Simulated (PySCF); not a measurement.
C2H3ClF2Si, SMILES C(/Cl)=C/[SiH](F)F.

Geometry: PBE-D3(BJ)/def2-SVP. The structure was generated by enumeration; whether it is a known compound was not checked. Other conformers were not sampled.

Two levels are set side by side: TDDFT-PBE/def2-SVPD (PySCF) and TDDFT-CAM-B3LYP/def2-SVPD (PySCF). Vertical, same geometry. The lowest singlet is HOMO−1→LUMO 77 %, HOMO→LUMO 20 % with PBE and HOMO→LUMO 96 % with the other functional; states are paired by order. Differences are taken from unrounded values.

| quantity | TDDFT-CAM-B3LYP | TDDFT-PBE | TDDFT-PBE minus TDDFT-CAM-B3LYP |
|---|---|---|---|
| lowest singlet excitation (eV) | 6.16 | 5.50 | -0.66 |
| lowest triplet excitation (TDA) (eV) | 3.78 | 3.81 | 0.04 |
| first bright state (f over 0.05) (eV) | 6.16 | 5.64 | -0.52 |
| its oscillator strength | 0.25 | 0.14 | -0.11 |

A lower first singlet is the usual sign of a functional without exact exchange. Differences between two approximate levels are no errors against the true value.

Rough cost on one machine, each run with all the roots and properties that it gave: TDDFT-CAM-B3LYP against TDDFT-PBE about 6 times.
